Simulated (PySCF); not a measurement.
**A series of derivatives of C#CCC[SiH](C)C**

Parent skeleton `[CH:1]#[C:2][CH2:3][CH2:4][SiH:5]([CH3:6])[CH3:7]`; one hydrogen on atom 1 is replaced by X. Hydrogens on one atom are averaged.

All values are calculated (PySCF): geometry from GFN2-xTB, σ from GIAO-PBE0/pcSseg-1. Relativity neglected, rapidly exchanging positions averaged, single conformer, in vacuum.

Chemical shifts δ = σref − σ; $^{13}$C (186.93 ppm), $^{29}$Si (349.16 ppm), $^{1}$H (31.72 ppm) vs TMS, all at this level.

Parent (X = H): C1 74.1, C2 91.4, C3 16.6, C4 19.7, Si5 -15.8, C6/C7 -4.0, H(C3) 2.16, H(C4) 0.96, H(Si5) 4.28 ppm. Effects are Δδ = δ(X) − δ(H), positive for deshielding.

Question: Order these by the shift of C1, most shielded first.
A. X = propynyl
B. X = COCH3
C. X = CH2Cl
D. X = CN

Answer: D (-10.9 ppm), A (-0.7 ppm), C (+7.7 ppm), B (+11.3 ppm).

Question: Order these by the shift of C2, most shielded first.
A. X = COCH3
B. X = CH2SiH3
C. X = CN
D. X = propynyl
E. X = CH2Cl

Answer: D (-7.4 ppm), B (-2.6 ppm), C (+1.4 ppm), E (+9.0 ppm), A (+11.5 ppm).

Timing: 7 timed runs behind this (PBE0/pcSseg-1 NMR shielding; inputs of 19 to 25 atoms) took 66 s to 2.2 min of wall time each (median 92 s), on one thread of Arm Neoverse N1 or Arm Neoverse V2. The hosts were shared with other jobs.
